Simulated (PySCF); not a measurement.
Correlation energy of Po (polonium, neutral)

[Xe] 4f14 5d10 6s2 6p3 7s1, high-spin 5S determinant (an excited configuration). Computed with PySCF 2.14 in x2c-TZVPPall with one added diffuse shell each of s, p, d, f type (12s8p7d4f, 99 functions), with scalar relativity by spin-free X2C-1e. Frozen: [Kr] 4d10 4f14; 24 electrons correlated.

| level | correlation energy (mhartree) |
| --- | --- |
| CCSD | -510.60 |
| (T) | -10.11 |
| CCSD(T) | -520.71 |

Diagnostics: T1 = 0.0054, D1 = 0.0287, largest double amplitude 0.027.

**Question.** Is a single reference adequate?

**Answer.** Yes, within this model without spin-orbit coupling: T1 lies below 0.03 and no double amplitude reaches 0.07.

This basis was not built for core-valence correlation, so the inner-shell part is incomplete.

Spin-orbit coupling is strong in this species, so the high-spin LS determinant is a model state.
